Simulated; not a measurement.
Ionisation ladder of plutonium, from Pu XL to Pu XLVI. Each ion is in the ground configuration listed by NIST, and IE = E(next ion) - E(this ion). Calculated with a radial shooting solver on a logarithmic mesh with Libxc functionals: scalar-relativistic Kohn-Sham, PBE, spin-unpolarised, spherical densities, point nucleus.

species,configuration,E (hartree),"IE, Delta-SCF (eV)",-e(HOMO) (eV),HOMO,<r> HOMO (bohr),"IE, NIST (eV)",kind,error (eV)
Pu XL,[Kr] 4d10 4f9,-28726.6173,1786.1,1751.0,4f,0.309,1740,theory,+46.1
Pu XLI,[Kr] 4d10 4f8,-28660.9808,1858.2,1822.6,4f,0.306,1820,theory,+38.2
Pu XLII,[Kr] 4d10 4f7,-28592.6928,1931.4,1895.3,4f,0.303,1890,theory,+41.4
Pu XLIII,[Kr] 4d10 4f6,-28521.7149,2005.6,1969.1,4f,0.300,1990,theory,+15.6
Pu XLIV,[Kr] 4d10 4f5,-28448.0092,2080.9,2043.8,4f,0.297,2070,theory,+10.9
Pu XLV,[Kr] 4d10 4f4,-28371.5382,2157.1,2119.6,4f,0.295,2150,theory,+7.1
Pu XLVI,[Kr] 4d10 4f3,-28292.2645,2234.4,2196.4,4f,0.292,2230,theory,+4.4

Reference values: NIST Atomic Spectra Database (exp. = measured, semi-emp. = semi-empirical, theory = theoretical value adopted there). The ionisation energy per charge of the ion left behind rises most, in proportion, at Pu XLI ([Kr] 4d10 4f8), from 44.651 to 45.322 eV. Spin polarisation and multiplet splitting are left out, so open shells lie too high by an amount that depends on their filling. Spin-orbit splitting is averaged out at the scalar-relativistic level.

Beside tabulated values, note that spin-unpolarised runs miss the spin-polarisation part of the exchange energy of open shells, and scalar-relativistic runs lack spin-orbit coupling.

Time and hardware: 8 timed runs behind this needed 0.14 to 4.2 s of wall time each (median 0.15 s), on one thread (processor not recorded).
